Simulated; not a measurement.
Results of a calculation; reference values are marked as such.
Question: Isoelectronic series with 20 electrons, all held in the configuration [Ar] 4s2, which need not be the ground one along the series. Level of theory: scalar-relativistic Kohn-Sham, PBE, spin-unpolarised, spherical densities, finite nucleus; Fermi nuclear charge, rms radius of each element as measured or else 0.836 A^(1/3) + 0.57 fm (a radial shooting solver on a logarithmic mesh with Libxc functionals). Total energies (hartree) and orbital eigenvalues (eV):

ion    E (hartree)         4s         3p
Ca      -680.32405    -3.7664   -28.0081
Ni8+   -1493.17988  -120.5015  -265.7833
Kr16+  -2642.74771  -354.4449  -706.5079
Ru24+  -4139.72759  -704.0565  -1347.883
Te32+  -5999.24707  -1172.692  -2193.132
Nd40+   -8241.3440  -1765.720  -3247.268
Er48+  -10892.0550  -2490.540  -4516.743
Po64+  -17566.4071  -4378.735  -7734.710
U72+   -21694.1353  -5573.408  -9703.621
Fm80+  -26452.6625  -6966.472  -11928.96

Estimate the row of Os56+.

Answer: E (hartree) -13985.4908; 4s -3357.103; 3p -6009.429.

Time and hardware: 11 timed runs behind this took 0.09 to 0.1 s of wall time each (median 0.1 s), on one thread (processor not recorded).
